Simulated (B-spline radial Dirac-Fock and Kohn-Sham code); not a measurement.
## Md³⁺: non-radiative channels of the M2 vacancy

System: Md³⁺, [Rn] 5f10 7s2 (not the ground configuration).

Model: one-electron (LDA, Dirac) transition rates at Dirac-Fock energies. Program: a radial finite-basis atomic code. Kinetic energies are configuration averages from the vacuum level; the two-hole energies are estimated from single-hole states.

```
transition  kinetic energy (eV)  width (meV)  share (%)
   M2-M4N2                173.8          862        5.4
   M2-M3N5                297.3          337        2.1
   M2-M5N2                445.9          968        6.1
   M2-M4N3                577.8          417        2.6
   M2-M3N6                715.8          460        2.9
   M2-M3N7                736.7          350        2.2
   M2-M4N5                966.5          554        3.5
   M2-M4N6               1389.0         2680       16.9
   M2-M4N7               1406.4         4250       26.9
   M2-M4O7               2041.1          324        2.0
```

Coster-Kronig rates are the weakest part of this model and often come out 1.5 to 2.5 times too large. The listed channels hold 71 % of the non-radiative rate. Summed by principal shells, of 15.8 eV in all: MMN 75.2 %, MMO 11.2 %, MNN 9.0 %, MNO 2.9 %, MMP 1.0 %, MNP 0.3 %.

Values without a named source are computed, but for edge energies of neutral atoms, which are taken from tables.
